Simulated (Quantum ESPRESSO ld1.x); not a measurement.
Values are calculated unless marked as measured or tabulated.
Am51+, 44 electrons, occupied as [Kr] 4d8 (the NIST ground configuration). Code: ld1.x of Quantum ESPRESSO 7.5. Model: scalar-relativistic Kohn-Sham, LDA (Slater exchange, VWN5 correlation), spin-polarised, spherical densities, point nucleus; open shells are filled with parallel spins first.

Radial electron density D(r) = 4 pi r^2 rho(r):

```
   r/bohr * D(r) (the largest magnitude, 188, reaches the edge; | marks zero)
0.0007756 |     *
0.0008815 |      *
 0.001002 |       *
 0.001139 |        *
 0.001284 |         *
 0.001459 |           *
 0.001658 |             *
 0.001885 |               *
 0.002142 |                  *
 0.002435 |                    *
 0.002767 |                       *
 0.003145 |                         *
 0.003575 |                            *
 0.004063 |                               *
 0.004618 |                                  *
 0.005248 |                                    *
 0.005917 |                                      *
 0.006725 |                                       *
 0.007644 |                                       *
 0.008687 |                                       *
 0.009874 |                                       *
  0.01122 |                                     *
  0.01275 |                                    *
   0.0145 |                                   *
  0.01648 |                                  *
  0.01873 |                                   *
  0.02128 |                                     *
  0.02419 |                                         *
  0.02749 |                                             *
    0.031 |                                                 *
  0.03523 |                                                     *
  0.04004 |                                                      *
  0.04551 |                                                     *
  0.05172 |                                                  *
  0.05878 |                                              *
  0.06681 |                                           *
  0.07594 |                                          *
   0.0863 |                                             *
  0.09809 |                                                *
   0.1115 |                                                  *
   0.1267 |                                               *
    0.144 |                                       *
   0.1624 |                               *
   0.1845 |                       *
   0.2097 |                    *
   0.2384 |                     *
   0.2709 |                      *
   0.3079 |                     *
     0.35 |                *
   0.3978 |          *
   0.4521 |    *
   0.5138 | *
    0.584 |*
   0.6637 *
   0.7484 *
   0.8505 *
   0.9667 *
```

D(r) has 4 maxima, at r = 0.00802, 0.0404, 0.110, 0.273 bohr, and minima at 0.0163, 0.0718, 0.215 bohr, inside which lie 1.82, 10.85, 29.16 electrons.

Timing: the calculation behind this took 0.93 s of wall time on one thread (processor not recorded).
